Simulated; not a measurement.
Ionisation ladder of bohrium, from Bh to Bh15+. Each ion is in the ground configuration listed by NIST, and IE = E(next ion) - E(this ion). Method: scalar-relativistic Kohn-Sham, LDA (Slater exchange, VWN5 correlation), spin-polarised, spherical densities, finite nucleus; open shells are filled with parallel spins first (spin-orbit coupling, left out, can overturn this in heavy ions); Fermi nuclear charge, rms radius 5.97 fm (estimated from 0.836 A^(1/3) + 0.57 fm); computed with a radial shooting solver on a logarithmic mesh with Libxc functionals.

| species | configuration | IE, Delta-SCF (eV) | <r> HOMO (bohr) | IE, NIST (eV) | kind | error (eV) |
|---|---|---|---|---|---|---|
| Bh | [Rn] 5f14 6d5 7s2 | 9.638 | 2.17 | 7.7 | semi-emp. | +1.938 |
| Bh+ | [Rn] 5f14 6d4 7s2 | 17.783 | 2.03 | 17.5 | semi-emp. | +0.283 |
| Bh2+ | [Rn] 5f14 6d4 7s1 | 28.215 | 1.96 | 26.7 | semi-emp. | +1.515 |
| Bh3+ | [Rn] 5f14 6d4 | 37.774 | 1.89 | 37.3 | semi-emp. | +0.474 |
| Bh4+ | [Rn] 5f14 6d3 | 49.408 | 1.81 | 49.0 | semi-emp. | +0.408 |
| Bh5+ | [Rn] 5f14 6d2 | 61.648 | 1.75 | 62.1 | semi-emp. | -0.452 |
| Bh6+ | [Rn] 5f14 6d1 | 74.365 | 1.69 | 74.9 | semi-emp. | -0.535 |
| Bh7+ | [Rn] 5f14 | 134.37 | 0.817 | 134 | theory | +0.4 |
| Bh8+ | [Rn] 5f13 | 157.56 | 0.802 | 148 | theory | +9.6 |
| Bh9+ | [Rn] 5f12 | 181.56 | 1.22 | 178 | theory | +3.6 |
| Bh10+ | [Rn] 5f11 | 206.33 | 1.19 | 198 | theory | +8.3 |
| Bh11+ | [Rn] 5f10 | 231.83 | 1.17 | 228 | theory | +3.8 |
| Bh12+ | [Rn] 5f9 | 258.02 | 1.15 | 255 | theory | +3.0 |
| Bh13+ | [Rn] 5f8 | 284.85 | 1.13 | 281 | theory | +3.9 |
| Bh14+ | [Rn] 5f7 | 318.69 | 1.11 | 318 | theory | +0.7 |
| Bh15+ | [Rn] 5f6 | 347.19 | 1.10 | 337 | theory | +10.2 |

Reference values: NIST Atomic Spectra Database (exp. = measured, semi-emp. = semi-empirical, theory = theoretical value adopted there). The ionisation energy per charge of the ion left behind rises most, in proportion, at Bh7+ ([Rn] 5f14), from 10.624 to 16.797 eV. Against the entries that are not theoretical the mean signed error is +4.7 % and the largest +25.2 %. Open shells are spherical and high-spin; term and fine-structure splittings are not resolved. Spin-orbit splitting is averaged out at the scalar-relativistic level.

Timing: 17 timed runs behind this took 0.3 to 3.1 s of wall time each (median 0.32 s), on one thread (processor not recorded).
